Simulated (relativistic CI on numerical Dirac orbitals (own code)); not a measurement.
F+ to Ts+: a trend down a group

Computed by Dirac-Coulomb-Breit CI, orbitals from a KLI potential per configuration, model QED (radiative potential, 1s self-energy scaled to tabulated hydrogen-like ionisation energies), valence Slater integrals scaled by 0.85 (own radial code, finite nucleus).

Each species is treated in one configuration, given outside its closed core. Radial values are for the open shell of highest l, unscaled and averaged over j; ζ includes the Breit term. Labels give the leading LS character, summed over repeated terms.

| Ion | Configuration | Its lowest level | LS weight (%) | ⟨r⟩ (bohr) | ⟨r²⟩ (bohr²) | ζ (cm⁻¹) | g_J | g√(J(J+1)) |
| --- | --- | --- | --- | --- | --- | --- | --- | --- |
| F+ | 2p4 | 3P_2 | 100 | 0.975 | 1.211 | 311.7 | 1.501 | 3.68 |
| Cl+ | 3p4 | 3P_2 | 100 | 1.716 | 3.467 | 689.5 | 1.500 | 3.67 |
| Br+ | 4p4 | 3P_2 | 97 | 1.978 | 4.522 | 2847 | 1.488 | 3.65 |
| I+ | 5p4 | 3P_2 | 91 | 2.347 | 6.275 | 5892 | 1.457 | 3.57 |
| At+ | 6p4 | 3P_2 | 78 | 2.489 | 7.036 | 18170 | 1.391 | 3.41 |
| Ts+ | 7p4 | 3P_2 | 71 | 2.657 | 8.097 | 51050 | 1.351 | 3.31 |

ζ grows 164-fold down the group, which carries the coupling from LS towards jj.

Timing: 6 timed runs behind this needed 0.06 to 0.25 s of wall time each (median 0.11 s), on one thread (processor not recorded).
